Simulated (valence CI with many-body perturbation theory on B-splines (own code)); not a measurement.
**Sg⁹²⁺: input, log and results**

Computed by valence CI with perturbative core correlation (CI+MBPT): four valence electrons over a frozen Dirac-Fock core [Ne], radial functions for each j: 6 s, 6 p, 5 d, 3 f, 1 g, with the one-electron correlation potential Σ1 (screened to all orders), the two-electron term Σ2, the three-electron term Σ3, Breit, model QED; selected single and double excitations, second order for the rest, scaled by the run's own slope (own B-spline code, finite nucleus).

Command, and the settings that its task file holds:

```sh
python run_cv.py task.json out
```

```
atom Sg  Z=106  mass_number=269  rms_radius_fm=5.9666
core [Ne]
valence 3s2 3p2
avg = 1
basis = S
breit = 1
cap = 10000
capref = 1200
cscale = 1
de = 0.0
dress = 0
eps = 2e-08
extrap = 1
h = 0.27
hh = 1
l2 = 3
lcore = 6
maxit = 60
n2 = 5
natural = 1
nlev = 20
nno = [3, 3, 3, 2, 1]
nroot = 26
nsp = [3, 3, 2, 1, 0]
pt2 = 1
qed = 1
rpa = 1
s1 = 1
s2 = 1
s3 = 1
screen = 1
tol = 0.03
whole = 1
```

It took 10 s on 1 thread of Arm Neoverse V1, on a shared host.

Log. The first blocks belong to the next ion, which gives the ionisation energy. Fields: 2J, parity (1 odd), roots, reference size, generating configurations, candidates as configurations/state functions, variational space P, stored matrix elements, Davidson steps; e2 is the range of second-order energies in hartree. The first line gives the box (bohr), its intervals, the orbitals and the steps of their self-consistent field. Window is the range of levels sought, series limit the energy at which the first omitted orbital would enter, core excitation an estimate of the first excitation out of the core, left out the lowest levels not solved, and shifts from estimates the range by which levels moved from their first estimate, all in cm⁻¹.

```
rmax 0.9 intervals 52 orbitals 36 references ['3s2 3p2', '3s2 3p 3d', '3s 3p3', '3s2 3d2', '3s 3p2 3d'] scf 2 t 0.6
2J=1 par=1 roots 2 ref 37 generators 2 cand 653/940 P 584/864 nnz 0 it 0
2J=1 par=1 roots 2 ref 37 generators 3 cand 340/481 P 645/951 nnz 0 it 0
   second order: generators 7 cand 505/760 e2 -0.00000 -0.00000
reference levels 446, estimated 119, window 38326442 1/cm; series limit 93297605, core excitation 135139082
2J=0 par=0 roots 3 ref 29 generators 6 cand 1217/1843 P 1969/3124 nnz 8.5e+05 it 2
2J=0 par=0 roots 3 ref 29 generators 7 cand 1211/1982 P 2076/3312 nnz 9.6e+05 it 2
   second order: generators 11 cand 1104/1794 e2 -0.00000 -0.00000
2J=2 par=0 roots 3 ref 51 generators 3 cand 1344/4971 P 1150/3568 nnz 1.4e+06 it 2
2J=2 par=0 roots 3 ref 51 generators 5 cand 1980/8070 P 1902/6603 nnz 4.9e+06 it 2
   second order: generators 9 cand 1735/7377 e2 -0.00001 -0.00000
2J=4 par=0 roots 5 ref 70 generators 7 cand 2534/11598 P 1222/3593 nnz 1.4e+06 it 2
2J=4 par=0 roots 5 ref 70 generators 12 cand 2921/16920 P 2476/9985 nnz 9.5e+06 it 2
   second order: generators 18 cand 1667/10528 e2 -0.00002 -0.00000
2J=4 par=1 roots 7 ref 54 generators 10 cand 3051/16421 P 1115/3571 nnz 1.4e+06 it 2
2J=4 par=1 roots 7 ref 54 generators 14 cand 2978/16829 P 2480/10000 nnz 9.2e+06 it 2
   second order: generators 19 cand 1613/10400 e2 -0.00002 -0.00000
2J=2 par=1 roots 6 ref 50 generators 9 cand 2773/11557 P 1302/3564 nnz 1.3e+06 it 2
2J=2 par=1 roots 6 ref 50 generators 13 cand 2654/11540 P 2441/7977 nnz 5.7e+06 it 2
   second order: generators 18 cand 1515/7127 e2 -0.00002 -0.00000
2J=6 par=1 roots 4 ref 40 generators 7 cand 2709/15889 P 1104/3553 nnz 1.4e+06 it 2
2J=6 par=1 roots 4 ref 40 generators 11 cand 2878/17277 P 2267/9259 nnz 8.3e+06 it 2
   second order: generators 16 cand 1715/11571 e2 -0.00002 -0.00001
2J=6 par=0 roots 2 ref 47 generators 4 cand 2479/14950 P 942/3563 nnz 1.5e+06 it 2
2J=6 par=0 roots 2 ref 47 generators 4 cand 2230/13932 P 1885/8482 nnz 7.7e+06 it 2
   second order: generators 9 cand 1800/10682 e2 -0.00003 -0.00001
2J=0 par=1 roots 3 ref 20 generators 6 cand 1509/2439 P 1926/3031 nnz 8.2e+05 it 2
2J=0 par=1 roots 3 ref 20 generators 7 cand 1432/2539 P 1994/3125 nnz 8.6e+05 it 2
   second order: generators 10 cand 1364/2445 e2 -0.00000 -0.00000
2J=8 par=0 roots 1 ref 34 generators 3 cand 2041/12264 P 1123/3541 nnz 1.4e+06 it 2
2J=8 par=0 roots 1 ref 34 generators 3 cand 1759/11253 P 1741/6640 nnz 4.6e+06 it 2
   second order: generators 7 cand 1665/9590 e2 -0.00002 -0.00002
2J=8 par=1 roots 1 ref 22 generators 3 cand 1953/10401 P 947/3530 nnz 1.6e+06 it 2
2J=8 par=1 roots 1 ref 22 generators 3 cand 1693/9393 P 1248/4889 nnz 3.1e+06 it 2
   second order: generators 6 cand 1858/10185 e2 -0.00002 -0.00002
left out: unestimated 55749516, estimated 40658266, shifts from estimates 0 to 119
operators 0.5
```

The Davidson iterations converged. The settings are bad on purpose, so the numbers may not be properties of the ion.

No measured spectrum was set against this ion. As an estimate, large intervals hold to a few tenths of a per cent, small ones and those within an open d or f shell to about a per cent.

```yaml
Valence_energy: -2508.749 hartree
Ionisation_energy: "16590 eV (NIST: 16600 ± 400 eV (theoretical))"
Reference_configurations_for_the_orbitals: 3s2 3p2, 3s2 3p 3d, 3s 3p3, 3s2 3d2, 3s 3p2 3d
Radial_orbitals: 36
Box_radius: 0.9063 bohr
Largest_variational_space: 10000
Lowest_levels: (3s^2 3p1/2^2) J=0 0.00, (3s^2 3p1/2 3p3/2) J=1 160.50, (3s^2 3p1/2 3p3/2) J=2 161.43, (3s 3p1/2^2 3p3/2) J=2 183.37, (3s 3p1/2^2 3p3/2) J=1 185.76, (3s^2 3p1/2 3d3/2) J=2 186.06, (3s^2 3p1/2 3d3/2) J=1 192.49, (3s 3p1/2^2 3d3/2) J=1 209.55, (3s 3p1/2^2 3d3/2) J=2 210.49, (3s^2 3p1/2 3d5/2) J=2 219.62, (3s^2 3p1/2 3d5/2) J=3 219.95, (3s 3p1/2^2 3d5/2) J=3 242.58, (3s 3p1/2^2 3d5/2) J=2 244.35, (3s^2 3p3/2^2) J=2 323.05 Ry
```

Levels are named by their leading jj configuration (3d3/2^4 stands for four electrons in 3d with j = 3/2), which in mixed levels can hold well under half, so a name can repeat and another be missing.
